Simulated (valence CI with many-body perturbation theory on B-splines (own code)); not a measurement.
# Pa19+: E2, M1 decay

Method: valence CI with perturbative core correlation (CI+MBPT): four valence electrons over a frozen Dirac-Fock core [Xe] 4f14, radial functions for each j: 7 s, 7 p, 8 d, 6 f, 4 g, 1 h, with the one-electron correlation potential Σ1, the two-electron term Σ2, the three-electron term Σ3, Breit, model QED; selected CI, second order for the rest, scaled by the run's own slope (own B-spline code, finite nucleus).

No measured levels were compared; by estimate terms of the open shell hold to 2 to 4 % of their energy, and close levels can change places. Excitations out of the core, of the other parity, are not computed and may begin above about 74 eV (a cautious bound); beyond it only levels of the ground parity were kept, without lifetimes.

Lines 51 to 100 of 119 in falling wavelength, among levels below 74.03 eV, chosen from the decays that carry over 1 % of a level's rate. Wavelengths and rates use the calculated energies, so an error of 3000 cm⁻¹ moves a line at 132.0 nm by 4 % and its rate by three times that or more. Electric multipoles are in the length gauge, E1 and E2 with the static RPA response of the core. S is in atomic units (e²a₀⁴ for E2 and M2, e²a₀⁶ for E3), for M1 in squared Bohr magnetons. Weak lines are less certain than strong ones. Lines between different terms over intervals too small for the method are left out, as are lines whose strength nearly cancels.

Levels are named by their leading jj configuration (3d3/2^4 stands for four electrons in 3d with j = 3/2), which in mixed levels can hold well under half, so a name can repeat and another be missing. Letters in brackets count levels of one name in rising energy.

```tsv
λ vac (nm)	Upper	Lower	Type	A (s⁻¹)	S (a.u.)
132.0	(5d3/2^2 5d5/2^2) J=6	(5d3/2^3 5d5/2) J=4	E2	1.70e+00	7.93e-02
131.4	(5d3/2 5d5/2^3) J=2 [a]	(5d3/2^2 5d5/2^2) J=2 [b]	M1	3.26e+03	1.37e+00
131.4	(5d3/2 5d5/2^3) J=4 [a]	(5d3/2^2 5d5/2^2) J=3 [a]	M1	3.66e+03	2.77e+00
130.8	(5d3/2^2 5d5/2^2) J=4 [b]	(5d3/2^3 5d5/2) J=3	M1	1.28e+03	9.56e-01
130.6	(5d3/2 5d5/2^3) J=3 [a]	(5d3/2^2 5d5/2^2) J=3 [a]	M1	6.27e+03	3.63e+00
128.4	(5d3/2^2 5d5/2^2) J=2 [b]	(5d3/2^3 5d5/2) J=3	M1	2.49e+01	9.77e-03
128.0	(5d3/2 5d5/2^3) J=5	(5d3/2^2 5d5/2^2) J=5	M1	2.33e+03	1.99e+00
127.8	(5d3/2 5d5/2^3) J=4 [a]	(5d3/2^2 5d5/2^2) J=4 [a]	M1	1.01e+04	7.02e+00
127.6	(5d3/2 5d5/2^3) J=2 [a]	(5d3/2^2 5d5/2^2) J=3 [b]	M1	4.15e+03	1.60e+00
127.3	(5d3/2^2 5d5/2^2) J=2 [a]	(5d3/2^3 5d5/2) J=1	M1	9.02e+03	3.45e+00
126.9	(5d3/2 5d5/2^3) J=4 [b]	(5d3/2^2 5d5/2^2) J=4 [c]	M1	3.03e+03	2.07e+00
125.5	(5d3/2 5d5/2^3) J=3 [b]	(5d3/2^2 5d5/2^2) J=2 [b]	M1	1.88e+03	9.64e-01
125.3	(5d5/2^4) J=4	(5d3/2 5d5/2^3) J=5	M1	2.94e+03	1.93e+00
124.0	(5d3/2 5d5/2^3) J=6	(5d3/2^2 5d5/2^2) J=5	M1	3.99e+03	3.67e+00
123.8	(5d3/2 5d5/2^3) J=1 [b]	(5d3/2^2 5d5/2^2) J=2 [c]	M1	3.61e+03	7.62e-01
123.6	(5d3/2 5d5/2^3) J=3 [a]	(5d3/2^2 5d5/2^2) J=2 [a]	M1	9.35e+03	4.58e+00
123.3	(5d3/2 5d5/2^3) J=3 [b]	(5d3/2^2 5d5/2^2) J=4 [b]	M1	1.36e+03	6.60e-01
123.2	(5d3/2 5d5/2^3) J=3 [c]	(5d3/2^2 5d5/2^2) J=2 [c]	M1	2.58e+03	1.25e+00
123.0	(5d3/2^3 5d5/2) J=2	(5d3/2^4) J=0	E2	1.05e+01	1.32e-01
122.0	(5d3/2 5d5/2^3) J=3 [b]	(5d3/2^2 5d5/2^2) J=3 [b]	M1	3.97e+03	1.87e+00
121.9	(5d3/2^2 5d5/2^2) J=3 [b]	(5d3/2^3 5d5/2) J=4	M1	3.63e+03	1.70e+00
121.8	(5d3/2^2 5d5/2^2) J=3 [b]	(5d3/2^3 5d5/2) J=2	M1	1.80e+02	8.43e-02
120.6	(5d3/2^2 5d5/2^2) J=4 [b]	(5d3/2^3 5d5/2) J=4	M1	5.69e+01	3.33e-02
118.4	(5d3/2^2 5d5/2^2) J=2 [b]	(5d3/2^3 5d5/2) J=2	M1	1.38e+03	4.23e-01
116.0	(5d3/2 5d5/2^3) J=2 [a]	(5d3/2^2 5d5/2^2) J=1	M1	2.09e+03	6.05e-01
112.5	(5d3/2 5d5/2^3) J=5	(5d3/2^2 5d5/2^2) J=4 [a]	M1	1.30e+03	7.53e-01
112.3	(5d3/2 5d5/2^3) J=1 [a]	(5d3/2^2 5d5/2^2) J=2 [a]	M1	8.46e+03	1.33e+00
111.7	(5d3/2 5d5/2^3) J=2 [b]	(5d3/2^2 5d5/2^2) J=2 [c]	M1	3.83e+03	9.90e-01
111.0	(5d5/2^4) J=4	(5d3/2 5d5/2^3) J=3 [a]	M1	7.61e+03	3.47e+00
110.5	(5d5/2^4) J=4	(5d3/2 5d5/2^3) J=4 [a]	M1	1.11e+04	5.02e+00
108.5	(5d3/2 5d5/2^3) J=1 [a]	(5d3/2^2 5d5/2^2) J=0 [a]	M1	8.23e+03	1.17e+00
101.2	(5d3/2^2 5d5/2^2) J=2 [c]	(5d3/2^3 5d5/2) J=3	M1	7.87e+03	1.51e+00
100.3	(5d3/2 5d5/2^3) J=2 [a]	(5d3/2^2 5d5/2^2) J=3 [a]	M1	4.13e+03	7.71e-01
98.37	(5d3/2 5d5/2^3) J=1 [b]	(5d3/2^2 5d5/2^2) J=2 [b]	M1	3.18e+02	3.36e-02
96.80	(5d3/2 5d5/2^3) J=3 [b]	(5d3/2^2 5d5/2^2) J=3 [a]	M1	1.25e+03	2.93e-01
96.62	(5d3/2 5d5/2^3) J=3 [c]	(5d3/2^2 5d5/2^2) J=4 [b]	M1	3.97e+02	9.29e-02
95.57	(5d3/2^2 5d5/2^2) J=4 [c]	(5d3/2^3 5d5/2) J=3	M1	2.56e+03	7.45e-01
94.93	(5d3/2^2 5d5/2^2) J=2 [c]	(5d3/2^3 5d5/2) J=2	M1	2.38e+03	3.77e-01
94.87	(5d3/2 5d5/2^3) J=3 [b]	(5d3/2^2 5d5/2^2) J=4 [a]	M1	1.48e+03	3.28e-01
94.16	(5d3/2 5d5/2^3) J=0	(5d3/2^2 5d5/2^2) J=1	M1	5.85e+03	1.81e-01
93.83	(5d3/2^2 5d5/2^2) J=2 [b]	(5d3/2^3 5d5/2) J=1	M1	4.23e+02	6.48e-02
92.89	(5d3/2 5d5/2^3) J=3 [b]	(5d3/2^2 5d5/2^2) J=2 [a]	M1	2.58e+02	5.36e-02
92.69	(5d3/2 5d5/2^3) J=4 [b]	(5d3/2^2 5d5/2^2) J=3 [b]	M1	3.03e+03	8.04e-01
90.57	(5d3/2 5d5/2^3) J=2 [b]	(5d3/2^2 5d5/2^2) J=2 [b]	M1	3.23e+02	4.45e-02
89.45	(5d3/2 5d5/2^3) J=1 [b]	(5d3/2^2 5d5/2^2) J=1	M1	1.85e+03	1.47e-01
88.71	(5d3/2 5d5/2^3) J=2 [b]	(5d3/2^2 5d5/2^2) J=3 [b]	M1	1.02e+03	1.32e-01
86.03	(5d5/2^4) J=4	(5d3/2^2 5d5/2^2) J=4 [c]	M1	1.01e+03	2.14e-01
82.97	(5d3/2 5d5/2^3) J=4 [b]	(5d3/2^2 5d5/2^2) J=5	M1	4.19e+03	7.99e-01
82.95	(5d3/2 5d5/2^3) J=2 [b]	(5d3/2^2 5d5/2^2) J=1	M1	1.95e+03	2.07e-01
80.95	(5d3/2^2 5d5/2^2) J=2 [d]	(5d3/2^3 5d5/2) J=3	M1	8.44e+01	8.30e-03
```

Run time: the run behind this took 4.5 min (wall time) on one thread of Intel Xeon at 2.3 GHz. The host was shared, so the time is rough.
